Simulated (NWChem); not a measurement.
System: AlH4O3F; SMILES of its parts O.[OH][Al]([OH])[F]

NWChem input:

```
start job
memory heap 200 mb stack 900 mb global 1100 mb
geometry units angstroms
  Al     0.007821     0.247231     0.115013
  F      1.390881    -0.094695     1.009097
  O     -0.218067     1.841922    -0.441633
  H      0.462627     2.514088    -0.403885
  O     -1.389267    -0.726570     0.395982
  H     -2.210309    -0.426099     0.784262
  O      0.435818    -1.029286    -1.323703
  H     -0.351962    -1.587454    -1.171194
  H      1.208312    -1.547505    -1.055723
end
basis spherical
  * library 3-21g
end
dft
  xc b3lyp
  iterations 150
end
driver
  maxiter 120
end
task dft optimize
task dft freq
```

The level has its own optimisation; frequencies are unscaled. Brackets give each atom's bonded neighbours.

**Question.** Give the results of this calculation. (B3LYP/3-21G.) Quantities: r Al–F (Å); r Al–O [Al(FOOO)–O(AlHH)] (Å); highest harmonic frequency (cm⁻¹); lowest (cm⁻¹); zero-point energy (kcal/mol); dipole (D).

**Answer.** 
| Property | Result |
|---|---|
| r Al–F (Å) | 1.673 |
| r Al–O [Al(FOOO)–O(AlHH)] (Å) | 1.867 |
| highest harmonic frequency (cm⁻¹) | 3736 |
| lowest (cm⁻¹) | 168 |
| zero-point energy (kcal/mol) | 33.5 |
| dipole (D) | 2.89 |
